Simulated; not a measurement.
Ar I, configuration [Ar]. Calculated with a radial shooting solver on a logarithmic mesh with Libxc functionals: non-relativistic Kohn-Sham, TPSS, spin-polarised, spherical densities, point nucleus; meta-GGA in the generalised Kohn-Sham scheme.

Local quantities along the radius. ELF = 1/(1 + alpha^2) is the electron localisation function; alpha = (tau - tau_W)/tau_unif compares the Pauli kinetic energy density with that of the uniform gas (summed over spins).

r (bohr),ELF,alpha
0.004544,1.000,0.01197
0.005776,1.000,0.01271
0.007343,1.000,0.01372
0.009409,1.000,0.01517
0.01196,1.000,0.01719
0.01521,1.000,0.02016
0.01949,0.999,0.02490
0.02477,0.999,0.03234
0.03149,0.998,0.04512
0.04003,0.995,0.06883
0.0513,0.986,0.1194
0.06522,0.950,0.2304
0.08291,0.803,0.4952
0.1062,0.457,1.091
0.1351,0.250,1.733
0.1717,0.310,1.491
0.22,0.597,0.8217
0.2797,0.802,0.4963
0.3556,0.859,0.4058
0.4556,0.786,0.5225
0.5792,0.356,1.344
0.7364,0.095,3.084
0.9436,0.392,1.246
1.2,0.827,0.4567
1.525,0.876,0.3759
1.954,0.822,0.4661
2.484,0.649,0.7359
3.158,0.326,1.437
4.047,0.076,3.491
5.145,0.009,10.56

On this mesh the ELF has minima near r = 0.15, 0.74 bohr, which separate the shells, and maxima near 0.36 (0.86), 1.5 (0.88).

Timing: the run behind this needed 0.1 s on one thread (processor not recorded).
